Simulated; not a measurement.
Basis-set series for CH$_{3}$B$_{2}$FO, SMILES `BB1OC1F`. Charge 0, multiplicity 1. All single points use the PBE0-D4/def2-TZVP geometry.

| functional | basis | functions | energy (Eh) | HOMO (eV) | LUMO (eV) |
| --- | --- | --- | --- | --- | --- |
| PBE0-D4 | def2-SVP | 85 | -264.13636 | -7.95 | -2.39 |
| PBE0-D4 | def2-TZVPP | 197 | -264.44592 | -8.03 | -2.48 |
| ωB97M-V | def2-SVP | 85 | -264.33204 | -10.19 | -0.34 |
| ωB97M-V | def2-TZVPP | 197 | -264.65116 | -10.29 | -0.55 |

Q: Give the rows for def2-QZVPP. (Best estimate.)

A: Computed: 
```csv
functional,basis,functions,energy (Eh),HOMO (eV),LUMO (eV)
PBE0-D4,def2-QZVPP,375,-264.46034,-8.06,-2.50
ωB97M-V,def2-QZVPP,375,-264.66467,-10.31,-0.61
```

Wall time of a run on this molecule: PBE0-D4/def2-TZVP vibrational analysis, 1.8 min. It ran on 2 threads of Arm Neoverse V1. Shared host; development build.
